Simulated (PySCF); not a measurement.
Computed structure and properties of [Eu(Cp)Br2]−

System: [Eu(Cp)Br2]− (singlet in the valence; each metal's 4f electrons, 7 of them, lie in its core potential, out of spins and levels); start: template (C1). Method: PySCF 2.14.0, RKS PBE0, Eu lcecp-0-SVP with ECP53, C def2-SVP, H def2-SVP, Br def2-SVP; non-relativistic Hamiltonian with scalar-relativistic core potentials where named; density fitting; no spin-orbit coupling.

Input of the relaxation:

```python
mol = gto.M(atom='''
Eu    -0.00000    -0.00000     0.39276
C      1.16880     0.31320     2.87896
C      0.06330     1.20830     2.87896
C     -1.12960     0.43360     2.87896
C     -0.76150    -0.94030     2.87896
C      0.65900    -1.01480     2.87896
H      2.22160     0.59530     2.92896
H      0.12040     2.29680     2.92896
H     -2.14720     0.82420     2.92896
H     -1.44740    -1.78740     2.92896
H      1.25270    -1.92890     2.92896
Br     2.19490    -0.00000    -1.56844
Br    -2.19490    -0.00000    -1.56844''',
    basis={'Eu': 'lcecp-0-SVP', 'C': 'def2-SVP', 'H': 'def2-SVP', 'Br': 'def2-SVP'},
    ecp={'Eu': 'lcecp-0-SVP'},
    charge=-1, spin=0)
mf = dft.RKS(mol, xc='PBE0')
mf.grids.atom_grid = (50, 194)  # f atoms: unpruned, at least (60, 302)
mf = mf.density_fit()  # fitting sets: Eu AutoAux, C def2-universal-JKFIT, H def2-universal-JKFIT, Br def2-universal-JKFIT
mf.conv_tol = 1e-08; mf.max_cycle = 55
mf.kernel(dm0)  # dm0: converged density of the start geometry
# quasi-Newton relaxation in Cartesian coordinates to a largest gradient under 0.00045 Eh/bohr, steps kept in the point group
```

Run from Python with OMP_NUM_THREADS=4; the lines above give its settings. Where DIIS fails, smearing, a level shift and second-order steps follow.
It took 6.5 min on 4 threads of Intel(R) Xeon(R) Processor @ 2.50GHz (Skylake/Cascade Lake) (shared host), from the converged density of the start.

Course of the relaxation:

| step | energy above end (eV) | largest force component within the symmetry (eV/Å) |
| --- | --- | --- |
| 0 | 0.2251 | 1.745 |
| 1 | 0.1531 | 1.377 |
| 2 | 0.0541 | 0.565 |
| 3 | 0.0202 | 0.227 |
| 4 | 0.0077 | 0.076 |
| 5 | 0.0018 | 0.062 |
| 6 | 0.0010 | 0.046 |
| 7 | 0.0009 | 0.030 |
| 8 | 0.0007 | 0.013 |
| 9 | 0.0005 | 0.016 |
| 10 | 0.0001 | 0.009 |
| 11 | 0.0000 | 0.003 |

Relaxed geometry (C1):

```xyz
13

Eu   -0.0010   -0.0045    0.2409
C     1.1644    0.3111    2.8642
C     0.0631    1.2015    2.8615
C    -1.1255    0.4307    2.8645
C    -0.7588   -0.9350    2.8642
C     0.6571   -1.0089    2.8637
H     2.2192    0.5915    2.8663
H     0.1209    2.2922    2.8877
H    -2.1456    0.8189    2.8684
H    -1.4496   -1.7807    2.8800
H     1.2558   -1.9222    2.8817
Br    2.4448    0.0022   -1.3224
Br   -2.4448    0.0031   -1.3251
```

```
      contact      Å
  Eu1–C6 (Cp)  2.885
Eu1–Br12 (Br)  2.903
Eu1–Br13 (Br)  2.903
```

On the finer grid (75, 302):

The HOMO is not given (4f levels lie in the core). The LUMO is not given (4f levels lie in the core), the dipole about the centre of mass is 2.14 D and the set of Mulliken populations of Eu1 outside the core potential is s 2.21, p 6.28, d 0.91, f 0.02. The D3(BJ) dispersion energy (not in the energies) is -0.365 eV.

```tsv
atom	Mulliken (e)	Löwdin (e)	spin (e)
Eu1	0.58	0.00	0.00
C2	-0.09	-0.10	0.00
C3	-0.14	-0.12	0.00
C4	-0.10	-0.10	0.00
C5	-0.12	-0.11	0.00
C6	-0.13	-0.11	0.00
H7	0.02	0.04	0.00
H8	0.01	0.03	0.00
H9	0.02	0.04	0.00
H10	0.01	0.03	0.00
H11	0.01	0.03	0.00
Br12	-0.53	-0.31	0.00
Br13	-0.53	-0.31	0.00
```

The 4f levels lie in the core potential and are missing. Their spin isn't counted.

No frequency check is given here.

Taking off one Cp (charge -1, singlet; the rest: singlet) in vacuum, both parts rigid, costs 3.82 eV; the small basis without counterpoise inflates it.

Rigid scan of Cp along the line from its metal, all other atoms held (where the atom bridges, its other bond changes as well):

| distance to the ring centre (Å) | energy (eV) |
| --- | --- |
| 2.33 | 0.420 |
| 2.43 | 0.164 |
| 2.53 | 0.036 |
| 2.63 | 0.000 |
| 2.73 | 0.031 |
| 2.83 | 0.108 |
| 3.03 | 0.345 |
| 3.33 | 0.779 |
| 3.73 | 1.336 |
| 4.23 | 1.897 |

Taking off one Br (charge -1, singlet; the rest: singlet) in vacuum, both parts rigid, costs 3.09 eV; the small basis without counterpoise inflates it.

Rigid scan of Br along the line from its metal, all other atoms held (where the atom bridges, its other bond changes as well):

| distance to Br12 (Å) | energy (eV) |
| --- | --- |
| 2.60 | 0.336 |
| 2.70 | 0.135 |
| 2.80 | 0.032 |
| 2.90 | 0.000 |
| 3.00 | 0.018 |
| 3.10 | 0.071 |
| 3.30 | 0.239 |
| 3.60 | 0.553 |
| 4.00 | 0.971 |
| 4.50 | 1.414 |

One start shape was tried, so this needn't be the lowest isomer.

An lcecp potential fixes the number of 4f electrons, so in runs with it no electron can move into or out of that shell.
